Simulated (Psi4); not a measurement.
AlF3 (SMILES [F][Al]([F])[F]), singlet, at a GFN2-xTB geometry (such geometries of metal compounds can be far from the true shape).

Here is a job for Psi4.
```
memory 2 GB

molecule {
0 1
  Al    0.00000000   -0.00000000   -0.00000000
  F    -0.02093275    1.63085400    0.03791596
  F     1.42318261   -0.79710311   -0.02717492
  F    -1.40224986   -0.83375089   -0.01074104
}

set basis aug-cc-pvdz

energy('r2scan')
print_variables()
```

Q: What does this run give for the dipole moment, nuclear repulsion energy?

A: 
```json
{
  "dipole_moment": "0.00 D",
  "nuclear_repulsion_energy": "159.3589 Eh"
}
```
